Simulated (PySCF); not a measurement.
An unknown gives this computed stick spectrum. Level of theory: TDDFT CAM-B3LYP/def2-SVPD, vertical, gas phase, core orbitals frozen in the response in PySCF 2.14.0, density-fitted response routines. Geometries: PBE0-D3(BJ)/def2-SVP, one conformer each.

| state | λ (nm) | f |
| --- | --- | --- |
| S1 | 147.4 | 0.0061 |
| S2 | 144.8 | 0.0060 |
| S3 | 143.8 | 0.0093 |
| S4 | 142.8 | 0.025 |
| S5 | 141.9 | 0.0049 |
| S6 | 140.4 | 0.0028 |
| S7 | 140.0 | 0.027 |
| S8 | 138.4 | 0.032 |
| S9 | 137.7 | 0.017 |
| S10 | 136.9 | 0.013 |

Orbital energies (eV): HOMO-3 -10.14, HOMO-2 -10.07, HOMO-1 -9.98, HOMO -9.78, LUMO 1.44, LUMO+1 1.70, LUMO+2 1.82.

Question: Which candidate is it? All have the formula C9H16.
A. `C[C@@H]1CC[C@H]2CCC[C@H]21`
B. `C1C[C@H]2CCC[C@@H](C1)C2`
C. `C=C(C)C(=C)C(C)(C)C`
D. `C1CCC(C2CC2)CC1`

Answer: A. Its S1, at 8.41 eV, is the highest among the candidates; the nearest of the others has S1 at 7.83 eV. S1 is HOMO→LUMO (64%), HOMO→LUMO+1 (14%). Löwdin shares by element: HOMO carbon 56% or more (atoms not listed hold the other 44%); LUMO carbon 16% or more, hydrogen 11% or more (atoms not listed hold the other 73%). At the same level the other candidates give, for their lowest levels:
- `C1C[C@H]2CCC[C@@H](C1)C2`: 159 nm (f 0.000); 158 nm (f 0.001); 153 nm (f 0.008); 147 nm (f 0.007); 147 nm (f 0.014); T1 7.58 eV; HOMO -9.25, LUMO 1.29 eV
- `C=C(C)C(=C)C(C)(C)C`: 193 nm (f 0.080); 188 nm (f 0.001); 179 nm (f 0.011); 173 nm (f 0.171); 170 nm (f 0.131); T1 4.21 eV; HOMO -8.33, LUMO 1.21 eV
- `C1CCC(C2CC2)CC1`: 158 nm (f 0.001); 157 nm (f 0.000); 153 nm (f 0.003); 150 nm (f 0.005); 149 nm (f 0.015); T1 7.69 eV; HOMO -9.13, LUMO 1.42 eV
Triplets come from the Tamm–Dancoff approximation.

Cost: 4 timed runs behind this (TDDFT CAM-B3LYP/def2-SVPD; inputs of 25 atoms) took 4.9 to 14 min of wall time each, on one thread (processor not recorded).
